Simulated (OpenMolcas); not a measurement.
**Cm3+: effect of the basis set**

```yaml
Program: OpenMolcas
Method: CASSCF
Active_space: 7 electrons in 7 orbitals (5f)
State_averaging: 2S+1 = 8 odd, 1 root; 2S+1 = 6 odd, 48 roots; 2S+1 = 4 odd, 215 roots kept (CI in the orbitals of an earlier block, 137 in the spin-orbit step); 2S+1 = 2 odd, 175 roots kept (CI in the orbitals of an earlier block, 113 in the spin-orbit step)
Spin-orbit_coupling: RASSI with atomic mean-field integrals over the reference wave functions, term energies averaged over their components
```

A. ANO-RCC-VDZP [8s7p5d3f1g], DKH2, point nucleus; cost roughly 3 core-minutes
B. ANO-RCC-VTZP [9s8p6d4f2g1h], DKH2, point nucleus; cost of the order of 2.6 core-minutes
C. ANO-RCC-VQZP [10s9p7d5f3g2h], DKH2, point nucleus; cost of the order of 6 core-minutes

Energies in cm-1 above 5f7 8S* 7/2.

```tsv
Level	A	B	C
5f7 8S* 7/2	0.0	0.0	0.0
5f7 6P* 5/2 [57 %]	28053	28228	28178
5f7 6I* 7/2 [61 %]	29436	29632	29573
5f7 6P* 3/2 [73 %]	30403	30546	30510
5f7 6I* 9/2 [69 %]	31104	31288	31236
5f7 6I* 17/2	32208	32371	32328
5f7 6I* 11/2	32760	32910	32873
5f7 6I* 13/2	33564	33703	33671
5f7 6I* 15/2	33747	33880	33851
5f7 6D* 9/2 [65 %]	35112	35289	35243
5f7 6D* 7/2 [57 %]	38258	38427	38383
5f7 6D* 1/2	40036	40145	40128
5f7 6D* 3/2 [68 %]	40257	40376	40355
5f7 6D* 5/2 [53 %]	40448	40570	40548
5f7 6G* 13/2 [71 %]	50073	50243	50205
5f7 4N* 23/2 [72 %]	50391	50618	50555
5f7 6F* 1/2 [51 %]	50505	50689	50643
5f7 4N* 19/2 [62 %]	51062	51278	51219
```

Among A to C the level of the table that moves most is 5f7 4N* 23/2 [72 %], by 230 cm-1 (lowest in A, highest in B).

High states are left out of the spin-orbit mixing, so the order of close 5f levels may be wrong. Without dynamic correlation excited terms often stand tens of per cent too high (terms of higher spin than the ground term too low), and those without a measured partner can miss by more than the paired ones. Terms from blocks run as CI alone lack orbitals of their own. The basis is small and was not contracted for so high a charge (holds for A). Only configurations of the active space appear. Levels that lie high or do not pair safely by name in every column are left out.

A share in square brackets marks a mixed level and gives the weight of the term that names it, the lowest over the columns. * marks odd parity.

Hardware for the timed runs behind this: one thread of Intel Xeon 6975P-C (Granite Rapids), where recorded. Some hosts were shared with other jobs.
